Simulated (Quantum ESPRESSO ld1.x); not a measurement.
All-electron atom: the neptunium ion Np32+ in [Kr] 4d10 4f14 5s1. All-electron calculation, Dirac Kohn-Sham, PBE, spin-unpolarised, spherical densities, point nucleus. Program: ld1.x of Quantum ESPRESSO 7.5.

Radial electron density D(r) = 4 pi r^2 rho(r):

r (bohr)  D(r) (e/bohr)
0.00185           51.95
0.002428          69.47
0.003187          89.83
0.004184          111.2
0.005491          130.3
0.007266          142.8
0.009537          144.2
0.01252           136.0
0.01643           127.0
0.02157           130.9
0.02831           153.2
0.03716           176.7
0.04916           172.9
0.06453           148.7
0.0847            149.4
0.1112            172.4
0.1459            153.2
0.1916            110.5
0.2534            115.7
0.3327            113.6
0.4367            62.61
0.5732            18.84
0.7523            3.372
0.9875           0.3057
1.307          0.007347

D(r) has 4 maxima, at r = 0.00859, 0.0416, 0.117, 0.290 bohr, and minima at 0.0178, 0.0739, 0.211 bohr, inside which lie 2.07, 10.95, 30.59 electrons.

Time and hardware: the run behind this took 0.82 s (wall time) on one thread (processor not recorded).
